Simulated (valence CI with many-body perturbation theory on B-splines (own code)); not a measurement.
# Energy levels of Bh3+

Calculated by relativistic CI+MBPT: four valence electrons over a frozen Dirac-Fock core [Rn] 5f14, a basis of 7 s, 7 p, 8 d, 6 f, 4 g, 1 h functions for each j, with the one-electron correlation potential Σ1 (screened to all orders), the two-electron term Σ2, the three-electron term Σ3, Breit, model QED; selected single and double excitations, second order for the rest, scaled by the run's own slope (own B-spline code, finite nucleus).

No measured levels were compared; by estimate terms of the open shell hold to 2 to 4 % of their energy, and close levels can change places; different configurations can be misplaced against each other by 1,000 to 8,000 cm⁻¹. Only levels of the ground parity were solved; by the run's estimate the other parity begins above the list, which can be wrong where configurations are misplaced.

Levels 1 to 35 of 35, with energies above the lowest level, (6d3/2^4) J=0. "Leading %" is the weight of the configuration and term that name the level; weights of strongly mixed levels are sums over their largest components and can fall short, so below about 35 % the name and the second component can differ from the true leading terms, or belong to a minority configuration. In the jj column 3d3/2^4 stands for four electrons in 3d with j = 3/2. Lifetimes count E1, E2, E3, M1 and M2 decay at the calculated energies, and are blank where another channel may lead or the interval is too uncertain; long ones can be off by a factor of two.

```
No.  Configuration  Term  J  E (cm⁻¹)  Leading %      g  Lifetime  Second component               Leading jj
  1            6d4    3P  0       0.0         53                        32 % 6d4 5D           6d3/2^4 (84 %)
  2         6d3 7s    5F  1      8365         50  0.585    205 ms    15 % 6d3 7s 3D        6d3/2^3 7s (62 %)
  3            6d4    5D  1     10604         44  1.067   42.3 ms    26 % 6d3 7s 5F     6d3/2^3 6d5/2 (63 %)
  4         6d3 7s    5F  2     11616         50  1.089    849 ms    16 % 6d3 7s 3D        6d3/2^3 7s (69 %)
  5            6d4    5D  2     16199         49  1.266    175 ms    13 % 6d3 7s 5F     6d3/2^3 6d5/2 (55 %)
  6            6d4    5D  3     19086         34  1.228                 19 % 6d4 3F     6d3/2^3 6d5/2 (52 %)
  7            6d4    3F  4     19103         33  1.178     212 s       20 % 6d4 5D     6d3/2^3 6d5/2 (80 %)
  8         6d3 7s    5F  3     20528         71  1.256                 10 % 6d4 5D  6d3/2^2 6d5/2 7s (68 %)
  9         6d3 7s    5F  2     22030         23  1.292   34.9 ms       21 % 6d4 5D  6d3/2^2 6d5/2 7s (51 %)
 10            6d4    5D  0     22982         57          19.8 ms    16 % 6d3 7s 3P   6d3/2^2 6d5/2^2 (62 %)
 11         6d3 7s    3P  1     23670         25  1.535   47.5 ms       24 % 6d4 5D  6d3/2^2 6d5/2 7s (56 %)
 12            6d4    3F  2     24516         29  0.943   24.7 ms   16 % 6d2 7s2 3F   6d3/2^2 6d5/2^2 (46 %)
 13         6d3 7s    5F  4     25568         67  1.254    165 ms    18 % 6d3 7s 3G  6d3/2^2 6d5/2 7s (62 %)
 14            6d4    5D  3     27825         33  1.077   39.0 ms       25 % 6d4 3G   6d3/2^2 6d5/2^2 (55 %)
 15        6d2 7s2    3F  2     27969         34  1.058   44.7 ms    19 % 6d3 7s 5P      6d3/2^2 7s^2 (40 %)
 16         6d3 7s    5F  5     28523         43  1.264    594 ms    38 % 6d3 7s 3G  6d3/2^2 6d5/2 7s (69 %)
 17            6d4    3H  4     28781         44  1.064   39.5 ms       29 % 6d4 5D   6d3/2^2 6d5/2^2 (75 %)
 18         6d3 7s    5P  1     30219         46  1.852   28.8 ms       18 % 6d4 3P  6d3/2^2 6d5/2 7s (57 %)
 19         6d3 7s    3H  4     32619         24  1.061   65.1 ms    16 % 6d3 7s 1G  6d3/2^2 6d5/2 7s (55 %)
 20            6d4    3P  2     33165         26  1.263   19.5 ms       26 % 6d4 3D   6d3/2^2 6d5/2^2 (42 %)
 21            6d4    3H  5     33655         69  1.069   51.1 ms       21 % 6d4 3G   6d3/2^2 6d5/2^2 (89 %)
 22            6d4    3F  3     34267         19  1.150   30.7 ms       16 % 6d4 1F   6d3/2^2 6d5/2^2 (32 %)
 23            6d4    3H  6     36226         60  1.108    4.14 s       34 % 6d4 1I   6d3/2^2 6d5/2^2 (89 %)
 24         6d3 7s    3P  0     36618         37          9.51 ms   25 % 6d2 7s2 3P   6d3/2^2 6d5/2^2 (24 %)
 25         6d3 7s    3F  2     37257         29  1.116   19.0 ms       21 % 6d4 3P  6d3/2^2 6d5/2 7s (26 %)
 26         6d3 7s    5P  3     37568         51  1.396              11 % 6d3 7s 3G  6d3/2^2 6d5/2 7s (43 %)
 27         6d3 7s    1G  4     38270         25  1.086   19.3 ms    17 % 6d3 7s 5F  6d3/2 6d5/2^2 7s (40 %)
 28         6d3 7s    5P  3     38884         28  1.201              20 % 6d3 7s 3G  6d3/2 6d5/2^2 7s (42 %)
 29         6d3 7s    3D  1     39349         20  1.180   9.95 ms    20 % 6d3 7s 1P  6d3/2 6d5/2^2 7s (31 %)
 30            6d4    1G  4     40867         27  1.132   21.7 ms       19 % 6d4 3G   6d3/2^2 6d5/2^2 (48 %)
 31         6d3 7s    5P  2     41246         35  1.390   17.1 ms       13 % 6d4 3P  6d3/2 6d5/2^2 7s (40 %)
 32         6d3 7s    5F  5     41342         44  1.219   18.0 ms    34 % 6d3 7s 3H  6d3/2 6d5/2^2 7s (55 %)
 33            6d4    3G  3     42332         38  0.946   19.0 ms    17 % 6d3 7s 3G   6d3/2^2 6d5/2^2 (48 %)
 34         6d3 7s    3D  1     42562         23  1.350   7.65 ms       21 % 6d4 3P  6d3/2 6d5/2^2 7s (61 %)
 35         6d3 7s    3P  0     42864         38          9.44 ms       24 % 6d4 1S  6d3/2^2 6d5/2 7s (36 %)
```

The ionisation energy to 6d3 4F_3/2 of the next ion comes out as 37.527 eV (NIST: 37.3 ± 0.5 eV (semi-empirical)). All 35 levels together are meant to be complete up to 42933 cm⁻¹.

Timing: the run behind this took 2.4 min on one thread of Arm Neoverse V1. The host was shared with other jobs.
